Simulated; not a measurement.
All-electron atom: Db+ in [Rn] 5f14 6d2 7s2 (the NIST ground configuration).

Method: scalar-relativistic Kohn-Sham, PBE, spin-polarised, spherical densities, finite nucleus; open shells are filled with parallel spins first (spin-orbit coupling, left out, can overturn this in heavy ions); Fermi nuclear charge, rms radius 5.96 fm (estimated from 0.836 A^(1/3) + 0.57 fm); computed with a radial shooting solver on a logarithmic mesh with Libxc functionals.

Energy parts (hartree):
total: -39448.0030
kinetic: 49649.9629
electron-nucleus: -102812.6612
Hartree: 14317.7595
exchange-correlation: -603.0642

Orbitals (lengths in bohr, moments of r in powers of bohr; r(max) is where P^2 peaks):
orbital  occ.  eigenvalue (hartree)    r(max)      <r>   <1/r>
1s down     1             -5940.064  0.006214  0.01105   159.7
1s up       1             -5940.064  0.006214  0.01105   159.7
2s up       1             -1172.594   0.03880  0.04635   37.73
2s down     1             -1172.593   0.03880  0.04635   37.73
2p up       3             -919.1588   0.03476  0.04520   28.72
2p down     3             -919.1576   0.03476  0.04520   28.72
3s up       1             -308.4422    0.1112   0.1202   13.66
3s down     1             -308.4419    0.1112   0.1202   13.66
3p up       3             -240.0751    0.1176   0.1279   11.20
3p down     3             -240.0749    0.1176   0.1279   11.20
3d up       5             -192.6477   0.09689   0.1173   10.19
3d down     5             -192.6469   0.09689   0.1173   10.19
4s up       1             -84.80463    0.2463   0.2572   5.990
4s down     1             -84.80365    0.2463   0.2572   5.990
4p up       3             -62.60882    0.2703   0.2835   5.039
4p down     3             -62.60794    0.2703   0.2835   5.039
4d up       5             -44.53149    0.2727   0.2927   4.531
4d down     5             -44.53042    0.2727   0.2927   4.531
4f up       7             -26.85483    0.2316   0.2805   4.187
4f down     7             -26.85386    0.2316   0.2805   4.187
5s up       1             -20.56062    0.4962   0.5155   2.803
5s down     1             -20.55820    0.4962   0.5155   2.803
5p up       3             -13.33247    0.5605   0.5894   2.345
5p down     3             -13.33054    0.5605   0.5895   2.345
5d up       5              -6.98283    0.6209   0.6747   1.982
5d down     5              -6.98101    0.6209   0.6746   1.982
6s up       1              -3.40772     1.022    1.111   1.206
6s down     1              -3.39293     1.021    1.108   1.210
6p up       3              -1.68785     1.250    1.411  0.9191
6p down     3              -1.65705     1.245    1.403  0.9252
5f up       7              -1.18832    0.7218   0.9000   1.463
5f down     7              -1.18056    0.7215   0.8953   1.469
7s up       1              -0.50768     2.530    2.877  0.4364
7s down     1              -0.46888     2.554    2.934  0.4274
6d up       2              -0.40977     1.787    2.273  0.5612
6d down     0              -0.36620     1.777    2.308  0.5568

The highest occupied level is 6d up at -11.150 eV. The density falls to 0.001 e/bohr^3 at r = 4.51 bohr. The electron density at the nucleus is 2.137e+07 e/bohr^3 (large components only).

The run behind this needed 0.35 s of wall time on one thread (processor not recorded).
